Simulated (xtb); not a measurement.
C$_{2}$H$_{6}$Cd, singlet, geometry from GFN2-xTB (such geometries of metal compounds can be far from the true shape).

xtb was given this input:
```
$ xtb mol.xyz --gfn 2 --gbsa thf --json

# file mol.xyz
9

Cd    -0.00835718     0.00677890    -0.00900274
C      1.72910751     0.26199186    -1.35527105
H      2.43873465    -0.55641231    -1.22735542
H      2.25222449     1.19548024    -1.14545569
H      1.42109834     0.27822144    -2.40093621
C     -1.68891978    -0.29459000     1.39856313
H     -2.21775363    -1.22344116     1.18258930
H     -2.40816231     0.52243229     1.33762517
H     -1.32612310    -0.34607892     2.42591211
```

Task: What is the computed total energy (xtb with GFN2-xTB with GBSA(thf))?

Result: -15.682071 Ry

Task: Estimate the partial charges in atom order that GFN2-xTB with GBSA(thf) returns for this input.

Result: Cd1 0.32, C2 -0.24, H3 0.03, H4 0.03, H5 0.03, C6 -0.24, H7 0.03, H8 0.03, H9 0.03

Task: Estimate the dipole moment that GFN2-xTB with GBSA(thf) returns for this input.

Result: 0.09 D

Task: Predict the HOMO-LUMO gap from GFN2-xTB with GBSA(thf).

Result: 3.98 eV
